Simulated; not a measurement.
Exchange energies: the exact (Fock) value of the Kohn-Sham orbitals and density-functional approximations, as 100 (|E| - |E exact|)/|E exact|, negative where the magnitude is too small. Species: Au [Xe] 4f14 5d10 6s1; Zn [Ar] 3d10 4s2; Tc [Kr] 4d5 5s2. Calculated with a radial shooting solver on a logarithmic mesh with Libxc functionals: non-relativistic Kohn-Sham, r2SCAN, spin-polarised, spherical densities, point nucleus; meta-GGA in the generalised Kohn-Sham scheme. Every spin shell is full or empty, so the densities are truly spherical. Functionals are evaluated on that one density, not self-consistently.

| functional | Au | Zn | Tc |
|---|---|---|---|
| exact (hartree) | -338.172 | -69.4940 | -124.339 |
| LDA | -3.80 | -5.65 | -5.17 |
| B88 | +0.09 | +0.42 | +0.04 |
| revPBE | -0.23 | +0.16 | -0.26 |
| OPTX | +1.91 | +1.02 | +1.06 |
| AM05 | -3.60 | -5.12 | -4.79 |
| SOGGA | -1.79 | -2.37 | -2.40 |
| B86b | +0.03 | +0.45 | +0.03 |
| G96 | +0.49 | +0.64 | +0.33 |
| APBE | +0.28 | +0.85 | +0.36 |
| revTPSS | -0.88 | -0.42 | -0.88 |
| SCAN | +0.08 | +0.49 | +0.21 |
| MS2 | -0.64 | -0.05 | -0.51 |
| Tao-Mo | -0.81 | -0.25 | -0.75 |
| TASK | -1.82 | -2.44 | -2.34 |
| MVS | +0.10 | +0.25 | +0.06 |

Cost: 3 timed runs behind this needed 0.14 to 0.26 s of wall time each, on one thread (processor not recorded).
